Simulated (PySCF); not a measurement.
# Telling isomers of C₄H₁₂N₂Si apart by NMR

[PySCF: GIAO PBE0/pcSseg-1 shieldings; coordinates at the GFN2-xTB level; single conformer; no relativistic terms; in vacuum; averaged over atoms made equivalent by symmetry, fast rotation or ring inversion]

Scale: ¹H and ¹³C vs TMS (reference shieldings calculated alike). Where no couplings were computed, multiplicities follow the n + 1 count of equivalent neighbours, and m marks all less simple cases (inequivalent or close neighbours, rings, F or P nearby). Shifts are as computed. Against solution values, carbons near 30 ppm lie about +3 ppm off and those near 130 ppm about +5 ppm. Of 1211 compounds with measured shifts, 218 miss one by over three times the rms of a fit or turn the order of signals round; such compounds aren't used in these exercises. OH and NH positions are gas-phase values without hydrogen bonding to other molecules.

(1) Tabulate the signals of `C[C@H]1CC[Si]1(N)N`, `C[Si](N)(N)C1CC1`, `C/C=N\N([SiH3])CC` and their relative energies.

(2) What is the quickest way to tell C[C@H]1CC[Si]1(N)N from C/C=N\N([SiH3])CC?

(3) What is the quickest way to tell C[C@H]1CC[Si]1(N)N from C[Si](N)(N)C1CC1?

(4) What is the quickest way to tell C[Si](N)(N)C1CC1 from C/C=N\N([SiH3])CC?

Answers

(1) 
```json
{"SMILES": "C[C@H]1CC[Si]1(N)N", "carbon types": "1×CH 2×CH2 1×CH3", "δC": "39.4, 24.9, 23.9, 18.8", "δH": "2.00 (m, 1H), 1.96 (m, 1H), 1.45 (m, 1H), 1.41 (m, 1H), 1.07 (d, 3H), 0.83 (m, 1H), 0.52 (br s, 2H), 0.41 (br s, 2H)", "E rel. (kcal/mol)": "0.0"}
{"SMILES": "C[Si](N)(N)C1CC1", "carbon types": "1×CH 2×CH2 1×CH3", "δC": "2.3, 1.8, 1.4", "δH": "0.45 (m, 2H), 0.17 (m, 2H), 0.05 (s, 3H), 0.04 (br s, 4H), -0.62 (m, 1H)", "E rel. (kcal/mol)": "0.3"}
{"SMILES": "C/C=N\\N([SiH3])CC", "carbon types": "1×CH 1×CH2 2×CH3", "δC": "131.3, 61.6, 18.3, 17.9", "δH": "6.45 (q, 1H), 5.02 (s, 3H), 3.59 (q, 2H), 2.08 (d, 3H), 1.07 (t, 3H)", "E rel. (kcal/mol)": "63.8"}
```

Energies are electronic energies at PBE0/pcSseg-1 on these geometries, without zero-point or thermal terms, each for the one conformer computed, which needn't be the lowest.

(2) Both give the same number of carbon signals, but DEPT or the intensities differ. The first has an sp3 CH bonded to Si at 39.4 ppm, the second a C=N carbon (CH) at 131.3 ppm. In the proton spectra the most deshielded non-exchanging signals are 2.00 (m, 1H) and 6.45 (q, 1H).

(3) Count the carbon signals: 4 against 3. The first has an sp3 CH bonded to Si at 39.4 ppm, the second a three-membered-ring carbon (CH) at 1.4 ppm. Their most deshielded carbons lie at 39.4 and 2.3 ppm. In the proton spectra the most deshielded non-exchanging signals are 2.00 (m, 1H) and 0.45 (m, 2H).

(4) Count the carbon signals: 3 against 4. The first has a three-membered-ring carbon (CH) at 1.4 ppm, the second a C=N carbon (CH) at 131.3 ppm. Their most deshielded carbons lie at 2.3 and 131.3 ppm. In the proton spectra the most deshielded non-exchanging signals are 0.45 (m, 2H) and 6.45 (q, 1H).

Run times: 3 timed runs behind this (PBE0/pcSseg-1 NMR shielding; inputs of 19 atoms) took 27 s to 1.9 min of wall time each, on one thread of various Arm Neoverse and Intel Xeon processors. The hosts were shared with other jobs.
